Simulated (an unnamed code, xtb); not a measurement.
**Isomers of C3H2ClN3 in order of energy**

4 gas-phase structures of C3H2ClN3, from a drawn sample of its isomers (lower ones may exist). Each was relaxed with GFN2-xTB:

A. `Clc1nccnn1`, a singlet
B. `Clc1ncncn1`, a singlet
C. `Clc1cncnn1`, a singlet
D. `Clc1ccnnn1`, a singlet

Task: Which do you expect lowest at r2SCAN-D4/def2-SVP, and how would the others follow?

Result: Calculated order at r2SCAN-D4/def2-SVP: B (0.0), A (124.5), C (125.5), D (195.6) kJ/mol. Less than 1 kcal/mol parts A and C, so the order within that pair means little.

Energies above the lowest of each column, in kJ/mol; the last columns are at B3LYP/def2-SVP geometries and were run for some of them only (a dash: not run or not comparable):

```
structure  GFN2-xTB  HF/STO-3G  r2SCAN-D4/def2-SVP  B3LYP/def2-SVP  CCSD(T)/def2-SVP + ΔMP2/def2-TZVPP
        B       0.0        0.0                 0.0             0.0                                 0.0
        A     107.8       87.2               124.5           121.7                               119.4
        C     110.5       86.1               125.5           122.7                               118.2
        D     161.6      142.2               195.6               –                                   –
```

Every level run on B puts it lowest or level with the lowest. CCSD(T)/def2-SVP + ΔMP2/def2-TZVPP orders those it was run on as B (0.0), C (118.2), A (119.4) kJ/mol. Less than 1 kcal/mol parts C and A, so the order within that pair means little. Frequencies (GFN2-xTB) were run for A, B, C alone. ΔMP2 is the change of the MP2 energy from the smaller to the larger basis.

Over these structures GFN2-xTB departs from r2SCAN-D4/def2-SVP by 8.9 kJ/mol on average once a common shift is removed. The r2SCAN-D4/def2-SVP energy: about 2.3 s on a shared host (unnamed code, xtb 6.7.1).

Hardware for the timed runs behind this: 2 threads of AMD EPYC 7R43 (Zen 3). The machines were shared, and the unnamed code was a development build.
